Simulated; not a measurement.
One change: `[CH3][Nb](=[NH])([NH2])[NH2]` becomes `[CH3][Nb](=[NH])([NH2])[F]`.

PBE0-D4/def2-TZVP geometries, multiplicity 1. Each molecule was computed in one conformer, which needn't be the lowest.

Elements past krypton have def2 core potentials.

```tsv
property	`[CH3][Nb](=[NH])([NH2])[NH2]`
HOMO energy (B3LYP/def2-TZVPP) / eV	-6.78
size of the dipole moment (ωB97M-V/def2-TZVPP) / D	2.05
LUMO energy (B3LYP/def2-TZVPP) / eV	-0.71
HOMO–LUMO gap (ωB97M-V/def2-TZVPP) / eV	10.27
ideal-gas entropy at 298 K and 1 bar (rigid rotor, harmonic PBE0-D4/def2-TZVP) / J/(mol·K)	383
LUMO energy (PBE/def2-TZVPP) / eV	-1.36
```

What does the change do to each property? (An estimate is asked.)

The calculation gave: 
```csv
property,`[CH3][Nb](=[NH])([NH2])[F]`,shift
HOMO energy (B3LYP/def2-TZVPP) / eV,-7.39,-0.61
size of the dipole moment (ωB97M-V/def2-TZVPP) / D,2.01,-0.04
LUMO energy (B3LYP/def2-TZVPP) / eV,-1.34,-0.63
HOMO–LUMO gap (ωB97M-V/def2-TZVPP) / eV,10.82,0.55
"ideal-gas entropy at 298 K and 1 bar (rigid rotor, harmonic PBE0-D4/def2-TZVP) / J/(mol·K)",368,-15
LUMO energy (PBE/def2-TZVPP) / eV,-1.97,-0.61
```

The zero-point energy changes by -58.8 kJ/mol with -6 modes. Dipoles are sizes alone; their direction can turn.

Positive LUMOs are unbound, so they and the gaps depend on the basis.

B3LYP here is the variant with VWN-RPA as its local correlation; programs differ in this.

Wall times of runs on species here (11 to 13 atoms): PBE0-D4/def2-TZVPP single point (2 runs), 3.4 to 4 s each; B97M-V/def2-TZVPP single point (2 runs), 12 to 14 s each; PBE0-D4/def2-TZVP relaxation (2 runs), 32 to 38 s each; PBE0-D4/def2-TZVP vibrational analysis (2 runs), 2.8 to 4.4 min each. They ran on 4 threads of Arm Neoverse V1. The hosts were shared, so the times are rough. The program was a development build.
